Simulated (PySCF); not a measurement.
**[PtF6]2-: computed shieldings and shifts**

[PtF6]2-, [F6Pt]2-, point group Oh.

Bonds: Pt1-F2 1.951 Å, Pt1-F3 1.951 Å, Pt1-F4 1.951 Å, Pt1-F5 1.951 Å, Pt1-F6 1.951 Å, Pt1-F7 1.951 Å.

Total charge -2.

GIAO calculations in PySCF 2.14.0 with density-fitted response routines on the PBE0-D3(BJ)/def2-SVP structure: isolated species, scalar relativity only through the core potential, equivalent atoms averaged; basis pcSseg-1 (def2-TZVP on Pt).

**Question.** Give the isotropic shieldings (ppm) with PBE0, wB97X-D.

**Answer.** 
| atoms | environment | PBE0 | wB97X-D |
| --- | --- | --- | --- |
| F2/F3/F4/F5/F6/F7 | fluorine bonded to Pt | 632.4 | 652.2 |
| HOMO–LUMO gap (eV) | – | 6.02 | 9.83 |

**Question.** And the chemical shifts, against references computed in the same way?

**Answer.** 
| atoms | nucleus, reference | PBE0 | wB97X-D |
| --- | --- | --- | --- |
| F2/F3/F4/F5/F6/F7 | ¹⁹F, CFCl3 | -455.1 | -465.1 |

**Question.** Which part of the shielding of F2/F3/F4/F5/F6/F7 depends on the functional?

**Answer.** Diamagnetic: PBE0 479, wB97X-D 479 ppm; paramagnetic: PBE0 154, wB97X-D 173 ppm. The diamagnetic part, set mainly by inner electrons, hardly moves; the paramagnetic part goes with low-lying magnetically allowed excitations and carries the spread.

The ion is multiply charged and has no counter-ions or solvent here.

Pt is described by an effective core potential, so it has no shielding of its own here; spin–orbit effects on the atoms bonded to it, which can be large, are absent, and the values of these neighbours are rough. Unscaled 19F shifts against computed CFCl3 carry errors that often reach 10 to 50 ppm.

Wall-clock times with 7 atoms in the input: PBE0/pcSseg-1 Pt:def2-TZVP NMR shielding, 12 s; wB97X-D/pcSseg-1 Pt:def2-TZVP NMR shielding, 15 s. They ran on one thread (processor not recorded). The times give a sense of scale, and aren't a controlled comparison.
